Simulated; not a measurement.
Results of a calculation; reference values are marked as such.
Task: Cm II, 95 electrons, occupied as [Rn] 5f7 7s2 (the NIST ground configuration). Level of theory: scalar-relativistic Kohn-Sham, LDA (Slater exchange, VWN5 correlation), spin-polarised, spherical densities, finite nucleus; open shells are filled with parallel spins first (spin-orbit coupling, left out, can overturn this in heavy ions); Fermi nuclear charge, rms radius 5.8153 fm (a radial shooting solver on a logarithmic mesh with Libxc functionals). Some entries of the table are withheld. Estimate them.

orbital  occ.  eigenvalue (eV)  <r> (bohr)
1s down     1        -128616.3     0.01281
1s up       1        -128616.2     0.01281
2s up       1        -24460.67     0.05374
2s down     1        -24460.62     0.05374
2p up       3        -20028.98     0.05066
2p down     3        -20028.93     0.05066
3s up       1        -6269.275      0.1388
3s down     1        -6268.466      0.1388
3p up       3        -5051.133      0.1439
3p down     3        -5050.292      0.1439
3d up       5        -4058.039      0.1312
3d down     5        -4057.357      0.1312
4s up       1        -1644.453      0.2991
4s down     1        -1643.853      0.2991
4p up       3        -1246.952      0.3240
4p down     3        -1246.395      0.3240
4d up       5        -869.6763      0.3353
4d down     5        -869.0634      0.3352
4f up       7        -478.4012      0.3276
4f down     7        -477.5456      0.3275
5s up       1        -382.1619      0.6137
5s down     1        -379.5010      0.6123
5p up       3        -256.3688      0.6931
5p down     3        -253.0479      0.6911
5d up       5        -130.2654      0.8057
5d down     5        -126.3853      0.8036
6s up       1         -65.4073         (1)
6s down     1         -61.8024         (2)
6p up       3         -34.9572       1.659
6p down     3         -32.2970       1.694
5f up       7              (3)       1.205
5f down     0              (4)       1.252
7s up       1         -10.9611         (5)
7s down     1         -10.4789         (6)

Result: 
(1) 6s up <r> (bohr): 1.338
(2) 6s down <r> (bohr): 1.351
(3) 5f up eigenvalue (eV): -16.1991
(4) 5f down eigenvalue (eV): -12.4397
(5) 7s up <r> (bohr): 3.412
(6) 7s down <r> (bohr): 3.508

The calculation behind this took 5 s of wall time on one thread (processor not recorded).
